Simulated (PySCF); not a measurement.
Isomers of C3H11B2N side by side.

PySCF, wB97X-D/def2-SVPD, density fitting, gas phase; each molecule at its own PBE0-D3(BJ)/def2-SVP geometry, one conformer. Singlet excitations by full TDDFT with frozen cores and triplets by Tamm–Dancoff TDDFT. 

Torsions of the conformers computed, which needn't be the lowest (atom-mapped SMILES):
- `[CH3:1][BH:2][CH2:3][BH:4][NH:5][CH3:6]`: C1–B2–C3–B4 -85°, B2–C3–B4–N5 -92°, C3–B4–N5–C6 179°
- `[BH2:1][CH2:2][BH:3][N:4]([CH3:5])[CH3:6]`: B1–C2–B3–N4 -83°, C2–B3–N4–C5 -179°
- `[CH3:1][BH:2][NH:3][B:4]([CH3:5])[CH3:6]`: C1–B2–N3–B4 -179°, B2–N3–B4–C5 180°
- `[BH2:1][N:2]([BH2:3])[CH:4]([CH3:5])[CH3:6]`: B1–N2–C4–C5 118°
- `[BH2:1][NH:2][BH:3][CH:4]([CH3:5])[CH3:6]`: B1–N2–B3–C4 179°, N2–B3–C4–C5 125°

Reference: `CBCBNC`, with HOMO energy -9.46 eV, LUMO energy 1.08 eV, lowest singlet excitation 5.92 eV, lowest triplet excitation 5.23 eV, mean polarisability 76.3 au and dipole moment 1.54 D.

Changes against it:

```csv
molecule,Δ electronic energy (kcal/mol),Δ HOMO energy (eV),Δ LUMO energy (eV),Δ lowest singlet excitation (eV),Δ lowest triplet excitation (eV),Δ mean polarisability (au),Δ dipole moment (D)
BN(B)C(C)C,+2.1,-1.06,-0.39,+0.28,+0.39,-2.3,+0.13
BNBC(C)C,-12.2,-0.69,-0.21,+0.28,+0.54,-0.7,-0.02
```

Rows whose labels were lost:

| row | Δ electronic energy (kcal/mol) | Δ HOMO energy (eV) | Δ LUMO energy (eV) | Δ lowest singlet excitation (eV) | Δ lowest triplet excitation (eV) | Δ mean polarisability (au) | Δ dipole moment (D) |
| --- | --- | --- | --- | --- | --- | --- | --- |
| P | -37.8 | -1.01 | +0.27 | +0.84 | +1.10 | -1.2 | -0.61 |
| Q | +18.7 | +0.25 | -0.45 | -0.30 | -0.50 | -0.1 | +0.54 |

Task: Which row belongs to which of `BCBN(C)C` and `CBNB(C)C`?

Result: P = `CBNB(C)C` and Q = `BCBN(C)C`. P and Q are told apart most clearly by the electronic energy (-37.8 against +18.7 kcal/mol).

Task: Which row has the smallest HOMO–LUMO gap and which the largest, and does the HOMO or the LUMO shift more there?

Result: Smallest, counted from the reference: Q, -0.70 eV (HOMO +0.25, LUMO -0.45), the larger shift being that of the LUMO. Largest: P, +1.28 eV (HOMO -1.01, LUMO +0.27), the larger shift being that of the HOMO.

wB97X-D is run here without its empirical dispersion term; that term would change no orbital, density or response property at a fixed geometry.

Run times: 5 timed runs behind this (TDDFT wB97X-D/def2-SVPD; inputs of 17 atoms) took 1.7 to 3.5 min of wall time each (median 2.8 min), on one thread of Arm Neoverse V1 or Arm Neoverse V2. The hosts were shared, so the times are rough.
